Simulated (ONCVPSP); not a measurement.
Building the ONCV potential for Yb (PBE, scalar-relativistic).

Input for ONCVPSP 4.0.1:

```
# ATOM AND REFERENCE CONFIGURATION
# atsym  z   nc   nv     iexc    psfile
  Yb 70.00    9    4        4      upf
#
#   n    l    f
    1    0    2.00
    2    0    2.00
    2    1    6.00
    3    0    2.00
    3    1    6.00
    3    2   10.00
    4    0    2.00
    4    1    6.00
    4    2   10.00
    4    3   14.00
    5    0    2.00
    5    1    6.00
    6    0    1.00
#
# PSEUDOPOTENTIAL AND OPTIMIZATION
# lmax
    3
#
#   l,   rc,      ep,       ncon, nbas, qcut
    0    1.60    0.00    3    6    6.80
    1    1.90    0.00    4    7    8.90
    2    1.80    0.14    5    9    6.40
    3    0.70    0.00    4    9   22.70
#
# LOCAL POTENTIAL
# lloc, lpopt,  rc(5),   dvloc0
    4    1    0.50    0.00
#
# VANDERBILT-KLEINMAN-BYLANDER PROJECTORs
# l, nproj, debl
    0    2    1.10
    1    2    3.80
    2    2    2.50
    3    3    1.70
#
# MODEL CORE CHARGE
# icmod, fcfact, rcfact
    1    0.40    0.00
#
# LOG DERIVATIVE ANALYSIS
# epsh1, epsh2, depsh
   -4.00    5.00    0.02
#
# OUTPUT GRID
# rlmax, drl
    6.00    0.01
#
# TEST CONFIGURATIONS
# ncnf
    4
# nvcnf
#   n    l    f
    4
    4    3   14.00
    5    0    2.00
    5    1    6.00
    6    0    2.00
#
    4
    4    3   14.00
    5    0    2.00
    5    1    6.00
    6    0    0.00
#
    4
    4    3   13.00
    5    0    2.00
    5    1    6.00
    6    0    0.00
#
    5
    4    3   14.00
    5    0    2.00
    5    1    6.00
    6    0    1.00
    6    1    1.00
#
```

Command:

```bash
oncvpsp.x < Yb.dat > Yb.out
```

Resulting log (shortened: citation, most of the input echo, consistency checks and plot data are left out):

```
[... start of the log left out ...]
 Testing for highly-localized positive-energy ghosts
       l    <radius>/rc     E Basis Diag.   E Cutoff

       0        0.891518        5.381789     49.45  WARNING - GHOST(+)

       2        0.224957        0.659011    135.12  WARNING - GHOST(+)

       3        0.980648       -0.303681   1233.31  WARNING - GHOST(+)

       3        0.308674      459.053486   1233.31  WARNING - GHOST(+)

Test configuration 0

   n   l     f        eae           eps        diff
   1   0  2.0000-2250.99086042
   2   0  2.0000 -381.57491594
   2   1  6.0000 -336.29169908
   3   0  2.0000  -86.19640091
   3   1  6.0000  -72.54856902
   3   2 10.0000  -55.94545722
   4   0  2.0000  -17.15535315
   4   1  6.0000  -12.67693786
   4   2 10.0000   -6.78559481
   4   3 14.0000   -0.35801278   -0.35866768   -6.55D-04
   5   0  2.0000   -2.26861932   -2.26859941    1.99D-05
   5   1  6.0000   -1.25746477   -1.25746669   -1.92D-06
   6   0  1.0000   -0.34084367   -0.34084012    3.55D-06

    Total energies and differences
      AE_ref= -1.40595649D+04  AE_tst= -1.40595649D+04  dif=  0.00D+00
      PS_ref= -2.45491604D+02  PS_tst= -2.45491604D+02  dif=  6.54D-13
      PSP excitation error= -6.54D-13

Test configuration 1

sratom123: lschfb convergence ERROR n,l,iter=   4   3   2
```

The run stopped because the all-electron bound-state solver failed for one shell.

The run took about 10 s on one core of a shared server CPU.
